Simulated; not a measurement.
Reactions of CH₅BClNSi, SMILES `Cl[SiH2]C1BN1`.

Calculated with an electronic-structure code (gas phase, PBE0-D4/def2-TZVP geometries, no zero-point term in ΔE). CBS: MP2 limit from def2 TZ/QZ plus the TZ coupled-cluster correction, frozen cores. This one scheme is used for every species, atoms too. DFT in def2-TZVPP. B3LYP here is the variant with VWN-RPA as its local correlation; programs differ in this. No spin–orbit coupling; open shells (•) take unrestricted orbitals. Spin–orbit coupling would lower the free atoms: a little for B, C, Cl, Si. One conformer a species, not always the lowest.

```csv
reaction,CCSD(T)/CBS(def2) (kJ/mol)
`Cl[SiH2]C1BN1` + `BNC` → `BN(C)[SiH2]Cl` + `B1CN1`,-46
`Cl[SiH2]C1BN1` + `NCOC=O` → `O=COC[SiH2]Cl` + `NC1BN1`,27
`Cl[SiH2]C1BN1` → `B1CN1` + `[SiH]Cl`,200
`Cl[SiH2]C1BN1` + HCl → `Cl[SiH2]Cl` + `B1CN1`,?
`Cl[SiH2]C1BN1` + H–F → `F[SiH2]Cl` + `B1CN1`,?
`Cl[SiH2]C1BN1` + `CCNC` → `CNC[SiH2]Cl` + `CC1BN1`,?
`Cl[SiH2]C1BN1` → B• + C• + Cl• + 5 H• + N• + Si•,3550
`Cl[SiH2]C1BN1` + H₂O → `OC1BN1` + `[SiH3]Cl`,71
`Cl[SiH2]C1BN1` + H₂ → `[SiH3]C1BN1` + HCl,83
`Cl[SiH2]C1BN1` + CH₄ → `[SiH3]Cl` + `CC1BN1`,46
```

(1) Fill in the missing values. (Best estimate.)

Largest T1 diagnostic: 0.015, for `NCOC=O`.

## Answers

(1) The calculation gave: `Cl[SiH2]C1BN1` + HCl → `Cl[SiH2]Cl` + `B1CN1`: -92.4 kJ/mol; `Cl[SiH2]C1BN1` + H–F → `F[SiH2]Cl` + `B1CN1`: -133.1 kJ/mol; `Cl[SiH2]C1BN1` + `CCNC` → `CNC[SiH2]Cl` + `CC1BN1`: +14.9 kJ/mol.

Wall times of runs on species here (2 to 13 atoms): PBE0-D4/def2-TZVPP single point (21 runs), 0.05 to 4.4 s each; PBE0-D4/def2-TZVP vibrational analysis (18 runs), 0.15 s to 4.7 min each. They ran on 2 to 4 threads of various AMD EPYC, Arm Neoverse and Intel Xeon processors (where recorded). Some hosts were shared with other jobs. The program was a development build.
